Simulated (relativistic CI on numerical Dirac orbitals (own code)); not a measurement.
**Inner-shell lines of Ce XLV**

Method of calculation: Dirac-Coulomb-Breit CI, KLI orbitals optimised for each configuration, QED by a radiative potential, valence Slater integrals scaled by 0.9 (own radial code, finite nucleus).

CI space (outside the closed core 1s2 2s2): 2p6 3s2 3p2, 2p5 3s2 3p2 3d, 2p5 3s2 3p2 4s, 2p5 3s2 3p2 4d, 2p5 3s 3p3 4s, 2p6 3s 3p3. Levels of other configurations are missing.

The table holds the strongest lines. The upper levels have an inner-shell vacancy. Auger decay, open to those above the ionisation limit, is not computed, and radiative decays to configurations outside the model are missing too. Absolute energies can be off by a few tenths of a per cent, and at this charge the scaling can make term splittings too narrow, so close lines can change order. LS names give the leading component, which can be well under half, for lower levels too. Brackets number the levels in order of energy.

```tsv
E (eV)	Upper	Lower	A (s⁻¹)	gA (s⁻¹)
5220.1	2p5 3s2 3p2 3d 3D°_3 [105]	2p6 3s2 3p2 3P_2 [5]	2.89e+14	2.02e+15
5227.1	2p5 3s2 3p2 3d 3D°_1 [23]	2p6 3s2 3p2 3P_0 [1]	8.28e+14	2.48e+15
5231.0	2p5 3s2 3p2 3d 1F°_3 [73]	2p6 3s2 3p2 1D_2 [3]	6.03e+14	4.22e+15
5232.4	2p5 3s2 3p2 3d 1D°_2 [74]	2p6 3s2 3p2 1D_2 [3]	7.78e+14	3.89e+15
5232.7	2p5 3s2 3p2 3d 3D°_1 [69]	2p6 3s2 3p2 3P_1 [2]	6.41e+14	1.92e+15
5233.7	2p5 3s2 3p2 3d 3D°_3 [111]	2p6 3s2 3p2 3P_2 [5]	4.56e+14	3.19e+15
5234.1	2p5 3s2 3p2 3d 3D°_2 [70]	2p6 3s2 3p2 3P_1 [2]	4.74e+14	2.37e+15
5234.5	2p5 3s2 3p2 3d 1P°_1 [115]	2p6 3s2 3p2 1S_0 [6]	8.73e+14	2.62e+15
5235.4	2p5 3s2 3p2 3d 3P°_2 [112]	2p6 3s2 3p2 3P_2 [5]	3.47e+14	1.74e+15
5235.8	2p5 3s2 3p2 3d 1P°_1 [75]	2p6 3s2 3p2 1D_2 [3]	8.12e+14	2.44e+15
5241.0	2p5 3s2 3p2 3d 3P°_1 [113]	2p6 3s2 3p2 3P_2 [5]	7.89e+14	2.37e+15
5241.1	2p5 3s2 3p2 3d 3P°_2 [114]	2p6 3s2 3p2 3P_2 [5]	4.06e+14	2.03e+15
5638.6	2p5 3s2 3p2 3d 3D°_3 [130]	2p6 3s2 3p2 1D_2 [3]	2.93e+14	2.05e+15
5645.6	2p5 3s2 3p2 3d 3P°_2 [158]	2p6 3s2 3p2 3P_2 [5]	3.43e+14	1.72e+15
5647.6	2p5 3s2 3p2 3d 3D°_1 [119]	2p6 3s2 3p2 3P_0 [1]	5.59e+14	1.68e+15
5655.1	2p5 3s2 3p2 3d 3P°_1 [138]	2p6 3s2 3p2 1D_2 [3]	4.40e+14	1.32e+15
5655.4	2p5 3s2 3p2 3d 3D°_3 [164]	2p6 3s2 3p2 3P_2 [5]	4.84e+14	3.39e+15
6706.0	2p5 3s2 3p2 4d 3D°_3 [336]	2p6 3s2 3p2 3P_2 [5]	1.88e+14	1.31e+15
6708.4	2p5 3s2 3p2 4d 1F°_3 [271]	2p6 3s2 3p2 1D_2 [3]	1.81e+14	1.27e+15
7151.0	2p5 3s2 3p2 4d 3D°_3 [454]	2p6 3s2 3p2 3P_2 [5]	1.82e+14	1.28e+15
```

The calculation behind this took 1.9 s of wall time on one thread (processor not recorded).
